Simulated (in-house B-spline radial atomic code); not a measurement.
# Lv+: [Rn] 5f14 6d10 7s2 7p3

All numbers are computed (Dirac-Kohn-Sham relativistic LDA, spherical fractional occupations; Fermi nucleus of rms radius 6.12259 fm) with a radial B-spline atomic code at the basis-set limit, not measured.

Effective charges: Z_r = [3n² - l(l+1)]/(2<r>) from the radius, Z_e = n√(-2ε) from the energy, and Slater's rules. Values are occupation-weighted means over j. An effective charge above Z reflects the relativistic contraction of the inner shells.

```json
{"shell": "1s", "electrons": "2", "ε (eV)": "-208990", "<r> (bohr)": "0.009219", "Z_r": "162.71", "Z_e": "123.94", "Slater": "115.70"}
{"shell": "2s", "electrons": "2", "ε (eV)": "-43249", "<r> (bohr)": "0.03774", "Z_r": "158.98", "Z_e": "112.76", "Slater": "111.85"}
{"shell": "2p", "electrons": "6", "ε (eV)": "-33602", "<r> (bohr)": "0.03828", "Z_r": "130.62", "Z_e": "99.39", "Slater": "111.85"}
{"shell": "3s", "electrons": "2", "ε (eV)": "-11712", "<r> (bohr)": "0.1006", "Z_r": "134.21", "Z_e": "88.02", "Slater": "104.75"}
{"shell": "3p", "electrons": "6", "ε (eV)": "-9099.1", "<r> (bohr)": "0.1092", "Z_r": "114.48", "Z_e": "77.58", "Slater": "104.75"}
{"shell": "3d", "electrons": "10", "ε (eV)": "-6931.5", "<r> (bohr)": "0.1039", "Z_r": "101.08", "Z_e": "67.71", "Slater": "94.85"}
{"shell": "4s", "electrons": "2", "ε (eV)": "-3419.1", "<r> (bohr)": "0.2158", "Z_r": "111.22", "Z_e": "63.41", "Slater": "88.25"}
{"shell": "4p", "electrons": "6", "ε (eV)": "-2557.9", "<r> (bohr)": "0.2409", "Z_r": "95.48", "Z_e": "54.85", "Slater": "88.25"}
{"shell": "4d", "electrons": "10", "ε (eV)": "-1774.1", "<r> (bohr)": "0.2537", "Z_r": "82.76", "Z_e": "45.68", "Slater": "76.85"}
{"shell": "4f", "electrons": "14", "ε (eV)": "-1176.3", "<r> (bohr)": "0.2402", "Z_r": "74.95", "Z_e": "37.19", "Slater": "65.45"}
{"shell": "5s", "electrons": "2", "ε (eV)": "-931.13", "<r> (bohr)": "0.4238", "Z_r": "88.48", "Z_e": "41.36", "Slater": "58.35"}
{"shell": "5p", "electrons": "6", "ε (eV)": "-635.43", "<r> (bohr)": "0.4867", "Z_r": "75.00", "Z_e": "34.17", "Slater": "58.35"}
{"shell": "5d", "electrons": "10", "ε (eV)": "-354.1", "<r> (bohr)": "0.5553", "Z_r": "62.13", "Z_e": "25.51", "Slater": "44.85"}
{"shell": "6s", "electrons": "2", "ε (eV)": "-195.48", "<r> (bohr)": "0.8475", "Z_r": "63.71", "Z_e": "22.74", "Slater": "26.35"}
{"shell": "5f", "electrons": "14", "ε (eV)": "-132.16", "<r> (bohr)": "0.643", "Z_r": "48.99", "Z_e": "15.58", "Slater": "33.45"}
{"shell": "6p", "electrons": "6", "ε (eV)": "-110.25", "<r> (bohr)": "1.037", "Z_r": "51.09", "Z_e": "17.08", "Slater": "26.35"}
{"shell": "6d", "electrons": "10", "ε (eV)": "-34.077", "<r> (bohr)": "1.411", "Z_r": "36.14", "Z_e": "9.50", "Slater": "12.85"}
{"shell": "7s", "electrons": "2", "ε (eV)": "-28.795", "<r> (bohr)": "1.956", "Z_r": "37.58", "Z_e": "10.18", "Slater": "7.30"}
{"shell": "7p", "electrons": "3", "ε (eV)": "-13.3", "<r> (bohr)": "2.782", "Z_r": "26.06", "Z_e": "6.92", "Slater": "7.30"}
```

The least bound orbital is 7p3/2 at -10.9 eV, and it is also the most diffuse (<r> = 3.034 bohr).

Spin-orbit splittings of the orbital energies (j = l + 1/2 above j = l - 1/2 when positive): 2p 13030 eV, 3p 3178 eV, 3d 521.4 eV, 4p 917.7 eV, 4d 143.2 eV, 4f 42.83 eV, 5p 271.1 eV, 5d 37.62 eV, 5f 8.532 eV, 6p 61.97 eV, 6d 5.618 eV, 7p 7.189 eV.

The calculation behind this took 2.2 s of wall time on one thread (processor not recorded).
